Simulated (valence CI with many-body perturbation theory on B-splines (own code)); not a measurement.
# Level structure of Rf C

Level of theory: configuration interaction combined with many-body perturbation theory (CI+MBPT): three valence electrons over a frozen Dirac-Fock core [He], a basis of 11 s, 11 p, 10 d, 8 f, 5 g, 2 h functions for each j, with the one-electron correlation potential Σ1 (screened to all orders), the two-electron term Σ2, the three-electron term Σ3, Breit, model QED; selected single and double excitations, second order for the rest, scaled by the run's own slope (own B-spline code, finite nucleus).

The last digits are not significant, and no measured levels were compared; by estimate large intervals hold to a few tenths of a per cent, small ones and those within an open d or f shell to about a per cent.

Levels 91 to 135 of 195, with energies above the lowest level, (2s^2 2p1/2) J=1/2. "Leading %" is the weight of the configuration and term that name the level; weights of strongly mixed levels are sums over their largest components and can fall short. In the jj column 3d3/2^4 stands for four electrons in 3d with j = 3/2. Lifetimes count E1, E2, E3, M1 and M2 decay at the calculated energies, and are blank where another channel may lead or the interval is too uncertain; long ones can be off by a factor of two.

```csv
No.,Configuration,Term,J,E (eV),Leading %,Second component,Lifetime,Leading jj
91,2s2p4f,⁴F,7/2,35109,25,25 % 2s2p4f ⁴D,702 as,2s 2p1/2 4f7/2 (100 %)
92,2s2p4f,²G,9/2,35149,44,31 % 2s2p4f ⁴G,705 as,2s 2p1/2 4f7/2 (100 %)
93,2s2p4f,²F,7/2,35151,31,30 % 2s2p4f ⁴D,701 as,2s 2p1/2 4f7/2 (100 %)
94,2s2p4f,²D,5/2,35152,42,26 % 2s2p4f ²F,697 as,2s 2p1/2 4f7/2 (100 %)
95,2p²4p,²P°,3/2,35303,37,18 % 2p²4p ⁴D°,1.14 fs,2p1/2^2 4p3/2 (98 %)
96,2p²4d,²D,3/2,35328,44,31 % 2p²4d ⁴F,1.01 fs,2p1/2^2 4d3/2 (98 %)
97,2s2p3p,⁴D,7/2,35369,100,,11.3 fs,2s 2p3/2 3p3/2 (100 %)
98,2s2p3p,²P,3/2,35388,55,32 % 2s2p3p ⁴S,854 as,2s 2p3/2 3p3/2 (100 %)
99,2s2p3p,⁴P,5/2,35418,53,42 % 2s2p3p ²D,957 as,2s 2p3/2 3p3/2 (100 %)
100,2s2p3p,²S,1/2,35428,47,39 % 2s2p3p ²P,519 as,2s 2p3/2 3p3/2 (100 %)
101,2s2p3d,⁴D°,5/2,35477,43,23 % 2s2p3d ²D°,127 as,2s 2p3/2 3d3/2 (100 %)
102,2s2p3d,²F°,7/2,35487,49,42 % 2s2p3d ⁴F°,131 as,2s 2p3/2 3d3/2 (100 %)
103,2s2p3d,⁴D°,3/2,35489,43,39 % 2s2p3d ⁴P°,118 as,2s 2p3/2 3d3/2 (100 %)
104,2s2p3d,⁴P°,1/2,35502,81,17 % 2s2p3d ⁴D°,131 as,2s 2p3/2 3d3/2 (100 %)
105,2s2p3p,²D,5/2,35531,70,17 % 2s2p3p ⁴D,725 as,2s 2p3/2 3p3/2 (100 %)
106,2p²4d,²D,5/2,35546,38,17 % 2p²4d ⁴D,393 as,2p1/2^2 4d5/2 (98 %)
107,2p²4f,²F°,5/2,35553,43,28 % 2p²4f ⁴G°,666 as,2p1/2^2 4f5/2 (98 %)
108,2s2p3p,²P,3/2,35563,56,29 % 2s2p3p ²D,788 as,2s 2p3/2 3p3/2 (100 %)
109,2s2p3p,²S,1/2,35570,58,20 % 2s2p3p ²P,1.79 fs,2s 2p3/2 3p3/2 (100 %)
110,2s2p3d,²D°,3/2,35629,61,13 % 2s2p3d ⁴F°,114 as,2s 2p3/2 3d3/2 (99 %)
111,2s2p3d,²F°,5/2,35633,67,16 % 2s2p3d ⁴F°,123 as,2s 2p3/2 3d3/2 (99 %)
112,2s2p3d,²P°,1/2,35650,72,23 % 2s2p3d ⁴D°,113 as,2s 2p3/2 3d3/2 (100 %)
113,2p²4f,²F°,7/2,35652,39,17 % 2p²4f ²G°,697 as,2p1/2^2 4f7/2 (98 %)
114,2p²3p,⁴D°,5/2,35850,50,36 % 2p²3p ⁴P°,594 as,2p1/2 2p3/2 3p3/2 (100 %)
115,2p²3p,²P°,1/2,35855,38,29 % 2p²3p ⁴P°,611 as,2p1/2 2p3/2 3p3/2 (100 %)
116,2p²3p,²D°,3/2,35858,52,20 % 2p²3p ²P°,648 as,2p1/2 2p3/2 3p3/2 (99 %)
117,2p²3p,²F°,7/2,35859,66,34 % 2p²3p ⁴D°,641 as,2p1/2 2p3/2 3p3/2 (99 %)
118,2p²3p,⁴S°,3/2,35904,36,29 % 2p²3p ²D°,586 as,2p1/2 2p3/2 3p3/2 (100 %)
119,2p²3p,²D°,5/2,35908,67,14 % 2p²3p ²F°,597 as,2p1/2 2p3/2 3p3/2 (98 %)
120,2p²3d,⁴F,5/2,35938,48,42 % 2p²3d ²F,787 as,2p1/2 2p3/2 3d3/2 (100 %)
121,2p²3d,⁴F,3/2,35942,43,25 % 2p²3d ²P,322 as,2p1/2 2p3/2 3d3/2 (100 %)
122,2s2p3d,⁴F°,9/2,35952,100,,179 fs,2s 2p3/2 3d5/2 (100 %)
123,2p²3d,²G,7/2,35952,58,25 % 2p²3d ²F,1.16 fs,2p1/2 2p3/2 3d3/2 (100 %)
124,2p²3p,²P°,1/2,35953,86,8 % 2p²3p ⁴D°,593 as,2p1/2 2p3/2 3p3/2 (98 %)
125,2p²3d,⁴D,1/2,35957,75,16 % 2p²3d ²P,446 as,2p1/2 2p3/2 3d3/2 (100 %)
126,2p²3d,²D,5/2,35974,39,27 % 2p²3d ²F,98.0 as,2p1/2 2p3/2 3d3/2 (100 %)
127,2p²3d,²D,3/2,35979,48,19 % 2p²3d ²P,104 as,2p1/2 2p3/2 3d3/2 (100 %)
128,2s2p3d,²D°,5/2,35992,41,33 % 2s2p3d ⁴P°,173 as,2s 2p3/2 3d5/2 (98 %)
129,2s2p3d,⁴D°,7/2,35996,56,34 % 2s2p3d ²F°,113 as,2s 2p3/2 3d5/2 (99 %)
130,2p²3d,²P,1/2,35998,40,28 % 2p²3d ⁴P,103 as,2p1/2 2p3/2 3d3/2 (100 %)
131,2s2p3d,²D°,3/2,36012,39,34 % 2s2p3d ²P°,176 as,2s 2p3/2 3d5/2 (99 %)
132,2s2p3d,²P°,1/2,36043,80,9 % 2s2p3d ⁴D°,141 as,2s 2p3/2 3d5/2 (98 %)
133,2s2p3d,²F°,7/2,36121,72,15 % 2s2p3d ⁴F°,410 as,2s 2p3/2 3d5/2 (100 %)
134,2s2p3d,²D°,5/2,36144,62,17 % 2s2p3d ²F°,102 as,2s 2p3/2 3d5/2 (100 %)
135,2s2p3d,²P°,3/2,36150,69,9 % 2s2p3d ⁴D°,146 as,2s 2p3/2 3d5/2 (100 %)
```

The run behind this took 70 s of wall time on one thread of Arm Neoverse V2. The host was shared with other jobs, which can slow a run.
